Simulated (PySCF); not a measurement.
## Electron correlation in Al (aluminium, neutral)

[Ne] 3s1 3p2, high-spin 4P determinant (an excited configuration). All numbers are calculated (PySCF 2.14, no relativity, point nucleus, in aug-cc-pwCVDZ (6s5p3d, 36 functions)). Frozen: [Ne]; 3 electrons correlated.

```
  level  correlation energy (mhartree)
   CCSD                         -12.56
    (T)                          -0.05
CCSD(T)                         -12.61
  CCSDT                         -12.64
    FCI                         -12.64
```

Diagnostics: T1 = 0.0039, D1 = 0.0079, largest double amplitude 0.056, weight of the Hartree-Fock determinant in FCI 0.9814 (4495 determinants).

Cost of the coupled-cluster step: about 0.12 core-seconds, for 3 correlated electrons.
